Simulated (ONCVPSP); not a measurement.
Building the ONCV potential for Al (Z = 13) (PBE, scalar-relativistic).

Input for ONCVPSP 4.0.1:

```
# ATOM AND REFERENCE CONFIGURATION
# atsym  z   nc   nv     iexc    psfile
  Al 13.00    3    2        4      upf
#
#   n    l    f
    1    0    2.00
    2    0    2.00
    2    1    6.00
    3    0    1.50
    3    1    1.50
#
# PSEUDOPOTENTIAL AND OPTIMIZATION
# lmax
    2
#
#   l,   rc,      ep,       ncon, nbas, qcut
    0    2.10    0.00    4    8    3.20
    1    2.25    0.00    3    7    3.70
    2    2.35    0.22    3    6    4.70
#
# LOCAL POTENTIAL
# lloc, lpopt,  rc(5),   dvloc0
    4    5    1.85    6.00
#
# VANDERBILT-KLEINMAN-BYLANDER PROJECTORs
# l, nproj, debl
    0    2    1.60
    1    1    1.90
    2    3    1.40
#
# MODEL CORE CHARGE
# icmod, fcfact, rcfact
    3    5.00    1.10
#
# LOG DERIVATIVE ANALYSIS
# epsh1, epsh2, depsh
   -2.00    5.00    0.02
#
# OUTPUT GRID
# rlmax, drl
    6.00    0.01
#
# TEST CONFIGURATIONS
# ncnf
    4
# nvcnf
#   n    l    f
    2
    3    0    2.00
    3    1    1.00
#
    2
    3    0    2.00
    3    1    0.00
#
    2
    3    0    1.00
    3    1    0.00
#
    2
    3    0    1.00
    3    1    1.00
#
```

Command:

```bash
oncvpsp.x < Al.dat > Al.out
```

The program printed (shortened: citation, most of the input echo, consistency checks and plot data are left out):

```
ONCVPSP  (Optimized Norm-Conservinng Vanderbilt PSeudopotential)
scalar-relativistic version 4.0.1

#   n    l    f        energy (Ha)
    1    0    2.00    -5.5568751E+01
    2    0    2.00    -4.0092059E+00
    2    1    6.00    -2.5933466E+00
    3    0    1.50    -3.0063998E-01
    3    1    1.50    -1.1170935E-01

Reference configufation results
  iterations    25
  all-electron total energy (Ha)   -2.42591106D+02

Begin loop to  construct optimized pseudo wave functions
and semi-local pseudopoentials for all angular momenta

   Wellstate for l =  0  n =  5
     eigenvalue =   1.2994
     asymptotic potential =   1.7994
     half-point radius =  4.9152

Calculating optimized projector #   1

 for l=   0

    Fraction of norm inside rc  0.378829
    Optimizing pswf for qcut=   3.20 a_B^-1,  ecut=   5.12 Ha
    Residual kinetic energy error=  8.90D-04 Ha

    Energy error per electron        Cutoff
         Ha          eV             Ha
         0.01000     0.27211        2.98
         0.00100     0.02721        5.17
         0.00010     0.00272       24.30
         0.00001     0.00027       38.50

Calculating optimized projector #   2

 for l=   0

    Fraction of norm inside rc  0.125002
    Optimizing pswf for qcut=   3.20 a_B^-1,  ecut=   5.12 Ha
    Residual kinetic energy error=  5.47D-03 Ha

    Energy error per electron        Cutoff
         Ha          eV             Ha
         0.01000     0.27211        4.68
         0.00100     0.02721        7.77
         0.00010     0.00272       22.21
         0.00001     0.00027       40.19

Calculating optimized projector #   1

 for l=   1

    Fraction of norm inside rc  0.231889
    Optimizing pswf for qcut=   3.70 a_B^-1,  ecut=   6.86 Ha
    Residual kinetic energy error=  9.65D-06 Ha

    Energy error per electron        Cutoff
         Ha          eV             Ha
         0.01000     0.27211        1.27
         0.00100     0.02721        2.10
         0.00010     0.00272        4.08
         0.00001     0.00027        7.13

   Wellstate for l =  2  n =  3
     eigenvalue =   0.2200
     asymptotic potential =   0.7200
     half-point radius =  4.9818

   Wellstate for l =  2  n =  5
     eigenvalue =   1.6200
     asymptotic potential =   2.1200
     half-point radius =  5.0442

   Wellstate for l =  2  n =  6
     eigenvalue =   3.0200
     asymptotic potential =   3.5200
     half-point radius =  4.6516

Calculating optimized projector #   1

 for l=   2

    Fraction of norm inside rc  0.237591
    Optimizing pswf for qcut=   4.70 a_B^-1,  ecut=  11.05 Ha
    Residual kinetic energy error=  1.19D-05 Ha

    Energy error per electron        Cutoff
         Ha          eV             Ha
         0.01000     0.27211        3.95
         0.00100     0.02721        6.83
         0.00010     0.00272        9.12
         0.00001     0.00027       12.05

Calculating optimized projector #   2

 for l=   2

    Fraction of norm inside rc  0.197461
    Optimizing pswf for qcut=   4.70 a_B^-1,  ecut=  11.05 Ha
    Residual kinetic energy error=  9.36D-04 Ha

    Energy error per electron        Cutoff
         Ha          eV             Ha
         0.01000     0.27211        8.32
         0.00100     0.02721       11.12
         0.00010     0.00272       25.64
         0.00001     0.00027       34.89

Calculating optimized projector #   3

 for l=   2

    Fraction of norm inside rc  0.184123
    Optimizing pswf for qcut=   4.70 a_B^-1,  ecut=  11.05 Ha
    Residual kinetic energy error=  9.21D-03 Ha

    Energy error per electron        Cutoff
         Ha          eV             Ha
         0.01000     0.27211       10.83
         0.00100     0.02721       14.31
         0.00010     0.00272       24.31
         0.00001     0.00027       42.40

Construct Vanderbilt / Kleinmman-Bylander projectors

B matrix Hermiticity error, ll=   0
   1   2   -5.1703E-05

  Orthonormal projector coefficients -1.7610E+00  8.0421E-01

B matrix Hermiticity error, ll=   2
   1   2   -2.2944E-05
   1   3    5.9866E-06
   2   3    3.6284E-05

  Orthonormal projector coefficients -6.6194E+00 -2.6632E+00 -4.7023E-01

Model core correction analysis
  based on d2Exc/dn_idn_j

d2excae - all-electron derivatives

   -3.798428D-02   -2.842610D-02
   -2.842483D-02   -2.843486D-02

d2excps - pseudofunction derivatives with no core correction

   -4.208379D-02   -2.990797D-02
   -2.991308D-02   -2.885223D-02

rms 2nd derivative error    2.312519E-03

rmatch, rhocmatch    1.4200    0.3136

Teter function model core charge with specified parameters

d2excps - pseudofunction derivatives with core correction

   -4.072602D-02   -2.957918D-02
   -2.958497D-02   -2.880126D-02

rms 2nd derivative error    1.606775E-03

Pseudoatom total energy   -1.851644

Diagnostic tests using Vanderbilt-Kleinman-Bylander pseudopotentials
  1 or more projectors used as specified by nproj input data

   l    rcore       rmatch      e in        delta e   norm test  slope test

   0   2.1073831   2.1713678  -0.3006400  -0.0000009   1.0000188   1.0000461
   0   2.1073831   2.1713678   1.2993600   0.0000009   1.0001062   1.0001062

   1   2.2507190   2.3190557  -0.1117094   0.0000033   1.0000123   0.9998966

   2   2.3610496   2.4327362   0.2200000  -0.0000256   1.0000099   1.0000099
   2   2.3610496   2.4327362   1.6200000  -0.0000114   1.0001062   1.0001062
   2   2.3610496   2.4327362   3.0200000  -0.0000617   1.0001313   1.0001313

 Testing for bound ghosts
   n   l    E NL Schr. Eq   E Basis Diag.   E Cutoff

   1   0       -0.300641       -0.297005     58.70

   2   1       -0.111706       -0.099006     30.10

 Testing for highly-localized positive-energy ghosts
       l    <radius>/rc     E Basis Diag.   E Cutoff

Test configuration 0

   n   l     f        eae           eps        diff
   1   0  2.0000  -55.56875103
   2   0  2.0000   -4.00920593
   2   1  6.0000   -2.59334664
   3   0  1.5000   -0.30063998   -0.30064088   -9.02D-07
   3   1  1.5000   -0.11170935   -0.11170610    3.25D-06

    Total energies and differences
      AE_ref= -2.42591106D+02  AE_tst= -2.42591106D+02  dif=  0.00D+00
      PS_ref= -1.85164448D+00  PS_tst= -1.85164448D+00  dif= -3.55D-15
      PSP excitation error=  3.55D-15

Test configuration 1

   n   l     f        eae           eps        diff
   1   0  2.0000  -55.53353116
   2   0  2.0000   -3.97499583
   2   1  6.0000   -2.55933530
   3   0  2.0000   -0.28491419   -0.28496624   -5.21D-05
   3   1  1.0000   -0.09966782   -0.09969160   -2.38D-05

    Total energies and differences
      AE_ref= -2.42591106D+02  AE_tst= -2.42684666D+02  dif= -9.36D-02
      PS_ref= -1.85164448D+00  PS_tst= -1.94521722D+00  dif= -9.36D-02
      PSP excitation error=  1.19D-05

Test configuration 2

   n   l     f        eae           eps        diff
   1   0  2.0000  -55.84548693
   2   0  2.0000   -4.28139008
   2   1  6.0000   -2.86614977
   3   0  2.0000   -0.54427607   -0.54445977   -1.84D-04

    Total energies and differences
      AE_ref= -2.42591106D+02  AE_tst= -2.42472946D+02  dif=  1.18D-01
      PS_ref= -1.85164448D+00  PS_tst= -1.73335982D+00  dif=  1.18D-01
      PSP excitation error= -1.25D-04

Test configuration 3

   n   l     f        eae           eps        diff
   1   0  2.0000  -56.31071886
   2   0  2.0000   -4.73212529
   2   1  6.0000   -3.31704612
   3   0  1.0000   -0.87271849   -0.86941363    3.30D-03

    Total energies and differences
      AE_ref= -2.42591106D+02  AE_tst= -2.41766424D+02  dif=  8.25D-01
      PS_ref= -1.85164448D+00  PS_tst= -1.02756552D+00  dif=  8.24D-01
      PSP excitation error=  6.02D-04

Test configuration 4

   n   l     f        eae           eps        diff
   1   0  2.0000  -55.91090704
   2   0  2.0000   -4.34522831
   2   1  6.0000   -2.92947380
   3   0  1.0000   -0.57368309   -0.57320141    4.82D-04
   3   1  1.0000   -0.35827838   -0.35816158    1.17D-04

    Total energies and differences
      AE_ref= -2.42591106D+02  AE_tst= -2.42259432D+02  dif=  3.32D-01
      PS_ref= -1.85164448D+00  PS_tst= -1.52004950D+00  dif=  3.32D-01
      PSP excitation error=  7.81D-05
```

The run took about 3.5 s on one core of a shared server CPU.
